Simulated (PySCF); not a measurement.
## Exact mass, isotope pattern and composition

Species: `C=C/N=[C]/C1=NC=CN=C1` [radical].

Calculated from isotope tables alone.

**Question.** What are the average molar mass and the monoisotopic mass?

**Answer.** For C7H6N3, with standard atomic weights, 7 × 12.011 + 3 × 14.007 + 6 × 1.008 = 132.146 g/mol. From the most abundant isotopes (12C, 14N, 1H), 7 × 12.000000 + 3 × 14.003074 + 6 × 1.007825 = 132.0562 u.

**Question.** What cluster does the singly charged cation M+ show when like nominal masses merge?

**Answer.** 
```tsv
nominal mass	m/z (centroid)	relative intensity
132	132.0556	100.0
133	133.0582	8.7
134	134.0607	0.3
```

Lines under 0.1 % of the tallest are left out. One electron mass, 0.00055 u, is taken off.

**Question.** Which singly substituted isotopologues are there?

**Answer.** Intensity in % of the monoisotopic species:

| isotope | mass shift (u) | m/z | intensity (%) |
| --- | --- | --- | --- |
| 15N | +0.99703 | 133.0527 | 1.11 |
| 13C | +1.00335 | 133.0590 | 7.57 |
| 2H | +1.00628 | 133.0619 | 0.07 |

Species under 0.02 % are left out.

**Question.** How much CO2 and H2O would complete combustion of 5.00 mg give?

**Answer.** 37.84 μmol of compound give 11.66 mg CO2 and 2.04 mg H2O.

**Question.** What resolving power m/Δm just matches the spacing of the species with one 15N and with one 13C?

**Answer.** They lie 0.00632 u apart at mass 133.05, so m/Δm is about 21000.

**Question.** Elemental analysis, calculated?

**Answer.** C 63.62 %, N 31.80 %, H 4.58 %.

**Question.** Count the protons, neutrons and electrons of the monoisotopic species, and give its exact less its nominal mass.

**Answer.** 69 protons, 63 neutrons and 69 electrons; 132.0562 − 132 = +0.0562 u.

Cost: the run behind this (16 atoms in its input) took 1.9 min of wall time on one thread of Arm Neoverse V1, with a peak memory of 0.98 GiB. The host was shared, so the time is rough.
